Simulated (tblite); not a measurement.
Start geometry of `C[Si]([SiH3])([SiH3])[SiH2]O` from a force field or distance geometry (Å):
```
atom  x, y, z in Å
C1    -0.0748   -1.3895    1.4970
Si2   -0.2083   -0.1876    0.0986
Si3   -0.1110   -1.2359   -1.9008
Si4   -2.1602    0.9683    0.1662
Si5    1.4565    1.3421    0.1792
O6     2.9352    0.6070    0.2607
H7    -0.8943   -2.1184    1.4682
H8    -0.1274   -0.8794    2.4740
H9     0.8636   -1.9478    1.4725
H10   -1.2637   -2.1786   -2.0241
H11    1.1344   -2.0092   -2.0546
H12   -0.2153   -0.2467   -3.0065
H13   -2.2712    1.7087    1.4642
H14   -2.2297    1.9278   -0.9510
H15   -3.3125    0.0342    0.0836
H16    1.3226    2.2114    1.3771
H17    1.4483    2.2114   -1.0260
H18    3.6989    1.1885    0.4102
```

Task: What comes out of this run: tblite 0.8.0, GFN2-xTB geometry optimisation, gas phase?

Result: 
```
atom  x, y, z in Å
C1    -0.3757   -1.3138    1.6572
Si2   -0.1300   -0.1756    0.1270
Si3    0.1578   -1.5925   -1.7212
Si4   -2.0791    1.1150   -0.0644
Si5    1.7562    1.1115    0.5477
O6     1.7459    1.9335   -0.8655
H7    -1.2813   -1.9049    1.5580
H8    -0.4607   -0.7406    2.5765
H9     0.4518   -2.0068    1.7829
H10   -0.9384   -2.5554   -1.8882
H11    1.3800   -2.4057   -1.6593
H12    0.2325   -0.8425   -2.9779
H13   -2.3230    2.0102    1.0739
H14   -2.0532    1.9732   -1.2522
H15   -3.2928    0.2969   -0.1814
H16    3.0587    0.4398    0.6907
H17    1.7326    2.0793    1.6569
H18    2.4101    2.5848   -1.0723
```

The energy falls by 41.0 kJ/mol over 217 L-BFGS steps, the largest force on an atom goes from 1.64 to 0.009 eV/Å, and the atoms move by 1.219 Å rms after alignment. The bond that changes most is Si2–Si3 (four-coordinate silicon to SiH3 silicon), which lengthens by 0.087 Å. Bonds longer at the end by more than 0.005 Å: 4 of 17; shorter: 12. Among the angles that change most is Si2–Si5–O6, from 111.1° to 96.7°. Among the dihedrals that turn most is Si3–Si2–Si5–H16, from 171° to -53°. Rotational constants go from 1497, 1026, 835.7 to 1274, 1065, 868.1 MHz. The orientation of the end geometry is arbitrary; only internal coordinates are fixed.

Time: 2.3 s of wall time. Hardware: one thread of an Arm Neoverse V1, shared host with 32 logical CPUs at a one-minute load of 22.

Its GFN2-xTB frequencies are all real (lowest 28 cm⁻¹). One conformer, not necessarily the lowest.

The numbers are calculated, not measured.
